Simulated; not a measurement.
Breaking the Se3–H4 bond in BeH2Se (SMILES [BeH][SeH]) (multiplicity 1 held, fragments rigid). Energies count from the point at 1.475 Å.
Geometry at that point (charge 0, multiplicity 1):
```xyz
4

Be    -0.690    -0.761    -1.418
H     -1.209    -1.341    -2.491
Se     0.092     0.160     0.224
H      0.846    -1.065     0.547
```

R- and RO- levels are restricted; in cc, def2 and unpolarised 6-31G sets they are followed outwards from rest. Unrestricted levels (U-) break spin symmetry where that is lower. Curves can end on different states.

Correlated levels freeze the cores. Filled d and f shells under p-block atoms count as core.

Programs: an electronic-structure code (Gaussian basis) for Hartree–Fock, density functionals and correlated methods. Values without a source in brackets are computed.

Task: One of these levels gives 4.215 eV for the energy at R = 4.719 Å. Which one is it?
A) U-MP2/cc-pVDZ
B) R-MP2/cc-pVDZ
C) R-CCSD/cc-pVDZ
D) R-CCSD(T)/cc-pVDZ

Result: B, R-MP2/cc-pVDZ. The others give 3.356 (U-MP2/cc-pVDZ), 3.887 (R-CCSD/cc-pVDZ), 3.101 (R-CCSD(T)/cc-pVDZ). This far out a closed-shell reference fails: R-MP2 and R-CCSD end too high and R-CCSD(T) sinks too low, below U-CCSD(T), so these values show a failure of the methods and not the bond's true energy.

Doubts at one or more of the structures used: a restricted determinant that unrestricted orbitals would lower (R-MP2/cc-pVDZ, R-CCSD/cc-pVDZ, R-CCSD(T)/cc-pVDZ); a spin-contaminated determinant (U-MP2/cc-pVDZ); other coupled-cluster roots lie near (R-CCSD/cc-pVDZ, R-CCSD(T)/cc-pVDZ).

The program is an electronic-structure code.
